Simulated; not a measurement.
Reactions of `O=C[SiH](O)CO`.

Calculated with an electronic-structure code (gas phase, PBE0-D4/def2-TZVP geometries, no zero-point term in ΔE). CCSD(T)/CBS adds triple-zeta CCSD(T) − MP2 to the extrapolated MP2 energy (def2 sets, frozen cores). This one scheme is used for every species. Triplets are unrestricted, without spin–orbit coupling. One conformer a species, not always the lowest.

Order these by ΔE at CCSD(T)/CBS, lowest first. (Estimate.)
A. `O=C[SiH](O)CO` → `[CH2]` (triplet) + `O=C[SiH](O)O`
B. `O=C[SiH](O)CO` + `FCCCS` → `O=C[SiH](O)CF` + `OCCCS`
C. `O=C[SiH](O)CO` → `O=CCO` + `O[SiH]`
D. `O=C[SiH](O)CO` → `O=C([SiH3])OCO`
E. `O=C[SiH](O)CO` + H₂O → `O=C[SiH](O)O` + CH₃OH
F. `O=C[SiH](O)CO` + H–F → `OC[SiH](O)F` + `C=O`
G. `O=C[SiH](O)CO` + `BS` → `BSC=O` + `OC[SiH2]O`
H. `O=C[SiH](O)CO` → `O=CC(O)[SiH2]O`

F (-39.3 kcal/mol), E (-28.1 kcal/mol), H (-6.6 kcal/mol), G (-0.6 kcal/mol), B (+3.4 kcal/mol), D (+19.9 kcal/mol), C (+37.5 kcal/mol), A (+61.4 kcal/mol).

Largest T1 diagnostic: 0.018, for `BSC=O`.

Wall times of runs on species here: PBE0-D4/def2-TZVP vibrational analysis (14 runs), 0.8 s to 3.7 min each. They ran on 2 to 4 threads of various AMD EPYC and Arm Neoverse processors (where recorded). Some shared hosts; development build.
